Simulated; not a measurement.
S2.5+, 13.5 electrons, occupied as [Ne] 3s2 3p(up 1, down 0.5) (fractional occupations, a model configuration). All-electron calculation, scalar-relativistic Kohn-Sham, LDA (Slater exchange, Perdew-Wang correlation), spin-polarised, spherical densities, point nucleus. Program: a radial shooting solver on a logarithmic mesh with Libxc functionals.

X-ray form factor f0, the Fourier transform of the density (f0(0) = 13.5):

sin(theta)/lambda (1/angstrom),f0 (electrons)
0.05,13.273
0.1,12.651
0.15,11.781
0.2,10.831
0.25,9.929
0.3,9.141
0.4,7.925
0.5,7.012
0.6,6.214
0.8,4.750
1,3.549
1.25,2.527
1.5,1.935
2,1.411

Run time: the run behind this took 0.1 s on one thread of Arm Neoverse V2. The host was shared, so the time is rough.
